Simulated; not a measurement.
Results of a calculation; reference values are marked as such.
The holmium ion Ho3+, configuration [Xe] 4f10.

Level of theory: scalar-relativistic Kohn-Sham, BLYP, spin-polarised, spherical densities, point nucleus; open shells are filled with parallel spins first (spin-orbit coupling, left out, can overturn this in heavy ions) (a radial shooting solver on a logarithmic mesh with Libxc functionals).

Energy parts (eV):
total: -343290.68
kinetic: 371329.73
electron-nucleus: -839254.58
Hartree: 131986.72
exchange-correlation: -7352.55

Orbitals (lengths in bohr, moments of r in powers of bohr; r(90%) holds 90 % of the orbital's charge):
| orbital | occ. | eigenvalue (eV) | <r^4> | <1/r> | r(90%) |
|---|---|---|---|---|---|
| 1s up | 1 | -55539.44 | 9.247e-07 | 76.07 | 0.0376 |
| 1s down | 1 | -55539.44 | 9.247e-07 | 76.07 | 0.0376 |
| 2s up | 1 | -9317.049 | 0.0001446 | 17.69 | 0.136 |
| 2s down | 1 | -9317.007 | 0.0001446 | 17.69 | 0.136 |
| 2p up | 3 | -8257.471 | 0.0001095 | 16.38 | 0.127 |
| 2p down | 3 | -8257.441 | 0.0001095 | 16.38 | 0.127 |
| 3s up | 1 | -2107.345 | 0.005501 | 6.514 | 0.337 |
| 3s down | 1 | -2105.640 | 0.005490 | 6.518 | 0.337 |
| 3p up | 3 | -1783.651 | 0.005801 | 6.095 | 0.342 |
| 3p down | 3 | -1781.951 | 0.005786 | 6.099 | 0.342 |
| 3d up | 5 | -1372.860 | 0.004571 | 5.780 | 0.324 |
| 3d down | 5 | -1371.557 | 0.004555 | 5.784 | 0.323 |
| 4s up | 1 | -444.0219 | 0.1337 | 2.753 | 0.744 |
| 4s down | 1 | -440.3029 | 0.1339 | 2.752 | 0.745 |
| 4p up | 3 | -337.3751 | 0.1762 | 2.523 | 0.799 |
| 4p down | 3 | -333.7197 | 0.1768 | 2.521 | 0.799 |
| 4d up | 5 | -193.3720 | 0.2735 | 2.229 | 0.893 |
| 4d down | 5 | -189.8019 | 0.2761 | 2.226 | 0.895 |
| 5s up | 1 | -80.7102 | 4.491 | 1.065 | 1.79 |
| 5s down | 1 | -79.0384 | 4.657 | 1.054 | 1.81 |
| 5p up | 3 | -54.8769 | 8.671 | 0.9001 | 2.12 |
| 5p down | 3 | -53.6612 | 9.094 | 0.8881 | 2.14 |
| 4f up | 7 | -36.2707 | 1.622 | 1.674 | 1.33 |
| 4f down | 3 | -33.1104 | 1.936 | 1.649 | 1.38 |
| 5d up | 0 | -25.1987 | 43.36 | 0.6048 | 3.20 |
| 5d down | 0 | -24.6980 | 46.37 | 0.5926 | 3.25 |
| 6s up | 0 | -23.8856 | 139.1 | 0.4256 | 4.23 |
| 6s down | 0 | -23.6536 | 143.3 | 0.4226 | 4.26 |
| 6p up | 0 | -18.0978 | 274.2 | 0.3614 | 5.01 |
| 6p down | 0 | -17.9232 | 283.2 | 0.3590 | 5.05 |

The highest occupied level is 4f down at -33.110 eV. For comparison, the ionisation energy in NIST's Atomic Spectra Database is 42.5 eV (semi-empirical). In exact Kohn-Sham theory the highest level is minus the ionisation energy, but local and semilocal functionals leave it too shallow, through self-interaction and a potential that decays too fast; potentials with the right tail come closer. Spin moment in Bohr magnetons: 4.

The run behind this needed 0.41 s of wall time on one thread (processor not recorded).
